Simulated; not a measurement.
Reactions of `C[O][Al]([CH3])[NH2]`.

Calculated with an electronic-structure code (gas phase, PBE0-D4/def2-TZVP geometries, no zero-point term in ΔE). CBS: MP2 limit from def2 TZ/QZ plus the TZ coupled-cluster correction, frozen cores. This one scheme is used for every species. Open shells (•) are unrestricted, without spin–orbit coupling. Each species was taken in one conformer, which may not be the lowest.

Task: Order these by ΔE at CCSD(T)/CBS, lowest first. (Estimate.)
A. `C[O][Al]([CH3])[NH2]` + `OC[SiH2]F` → `COC[SiH2]F` + `C[O][AlH][NH2]`
B. `C[O][Al]([CH3])[NH2]` + CH₃OH → `C[O][Al]([NH2])[O]C` + CH₄
C. `C[O][Al]([CH3])[NH2]` → `C[O][Al][NH2]`• + `[CH3]`•
D. `C[O][Al]([CH3])[NH2]` → `C[CH2][Al]([NH2])[OH]`
E. `C[O][Al]([CH3])[NH2]` + `[SiH3][SiH3]` → `[CH3][Al]([NH2])[SiH2][SiH3]` + CH₃OH
F. `C[O][Al]([CH3])[NH2]` + H₂O → `[CH3][Al]([NH2])[OH]` + CH₃OH
G. `C[O][Al]([CH3])[NH2]` + NH₃ → `C[O][Al]([NH2])[NH2]` + CH₄
H. `C[O][Al]([CH3])[NH2]` + H₂S → `C[O][Al]([NH2])[SH]` + CH₄

Result: B (-1.35 eV), H (-1.21 eV), G (-0.88 eV), D (-0.46 eV), F (-0.03 eV), A (+0.94 eV), E (+1.20 eV), C (+3.82 eV).

Largest T1 diagnostic: 0.014, for `C[O][Al][NH2]`•.

Wall-clock times of runs on species here: PBE0-D4/def2-TZVP vibrational analysis (15 runs), 0.8 s to 5.1 min each. They ran on 2 to 4 threads of various AMD EPYC and Arm Neoverse processors (where recorded). Some shared hosts; development build.
